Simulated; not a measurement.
Si2+, 12 electrons, occupied as [Ne] 3s2 (the NIST ground configuration). All-electron calculation, non-relativistic Kohn-Sham, PBE, spin-polarised, spherical densities, point nucleus. Program: a radial shooting solver on a logarithmic mesh with Libxc functionals.

Radial electron density D(r) = 4 pi r^2 rho(r):

| r (bohr) | D(r) (e/bohr) |
|---|---|
| 0.009287 | 1.481 |
| 0.01047 | 1.821 |
| 0.01181 | 2.230 |
| 0.01331 | 2.717 |
| 0.01489 | 3.253 |
| 0.01679 | 3.922 |
| 0.01893 | 4.696 |
| 0.02134 | 5.581 |
| 0.02406 | 6.576 |
| 0.02713 | 7.675 |
| 0.03059 | 8.861 |
| 0.03449 | 10.11 |
| 0.03858 | 11.29 |
| 0.04349 | 12.53 |
| 0.04904 | 13.68 |
| 0.05529 | 14.65 |
| 0.06234 | 15.37 |
| 0.07029 | 15.76 |
| 0.07925 | 15.78 |
| 0.08936 | 15.40 |
| 0.09995 | 14.70 |
| 0.1127 | 13.66 |
| 0.1271 | 12.46 |
| 0.1433 | 11.27 |
| 0.1615 | 10.29 |
| 0.1821 | 9.719 |
| 0.2053 | 9.665 |
| 0.2315 | 10.16 |
| 0.259 | 11.02 |
| 0.292 | 12.19 |
| 0.3292 | 13.32 |
| 0.3712 | 14.11 |
| 0.4185 | 14.29 |
| 0.4718 | 13.73 |
| 0.532 | 12.43 |
| 0.5998 | 10.56 |
| 0.6709 | 8.544 |
| 0.7564 | 6.381 |
| 0.8529 | 4.493 |
| 0.9616 | 3.061 |
| 1.084 | 2.134 |
| 1.222 | 1.644 |
| 1.378 | 1.447 |
| 1.554 | 1.382 |
| 1.738 | 1.318 |
| 1.96 | 1.175 |
| 2.21 | 0.9477 |
| 2.491 | 0.6806 |
| 2.809 | 0.4311 |
| 3.167 | 0.2388 |
| 3.571 | 0.1143 |
| 4.026 | 0.04636 |
| 4.504 | 0.01690 |
| 5.078 | 0.004697 |
| 5.725 | 0.001041 |
| 6.455 | 0.0001795 |

D(r) has 2 maxima, at r = 0.0749, 0.405 bohr, and minima at 0.196 bohr, inside which lie 2.20 electrons.

Timing: the calculation behind this took 4.8 s of wall time on one thread (processor not recorded).
